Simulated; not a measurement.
The numbers below are computed, except where a source is named.
Correlation energies from several functionals, in hartree. Species: He [He]; Am2+ [Rn] 5f7; Ge2+ [Ar] 3d10 4s2; Tl3+ [Xe] 4f14 5d10. Level of theory: non-relativistic Kohn-Sham, PBE, spin-polarised, spherical densities, point nucleus (a radial shooting solver on a logarithmic mesh with Libxc functionals). Every spin shell is full or empty, so the densities are truly spherical. Functionals are evaluated on that one density, not self-consistently.

| functional | He | Am2+ | Ge2+ | Tl3+ |
|---|---|---|---|---|
| PW92 | -0.11173 | -9.9571 | -2.7678 | -8.3075 |
| PZ | -0.11155 | -9.9609 | -2.7642 | -8.3143 |
| Chachiyo | -0.10869 | -9.8470 | -2.7273 | -8.2187 |
| PBEsol | -0.051601 | -6.6259 | -1.6685 | -5.4704 |
| OP (B88) | -0.051122 | -5.0377 | -1.4266 | -4.2396 |
| TPSS | -0.042310 | -5.9378 | -1.4598 | -4.8921 |
| revTPSS | -0.045420 | -5.9815 | -1.4820 | -4.9296 |
| SCAN | -0.037704 | -5.9934 | -1.4709 | -4.9034 |
| B95 | -0.041619 | -7.4249 | -1.7616 | -6.0845 |

Time and hardware: 4 timed runs behind this took 0.08 to 0.32 s of wall time each, on one thread (processor not recorded).
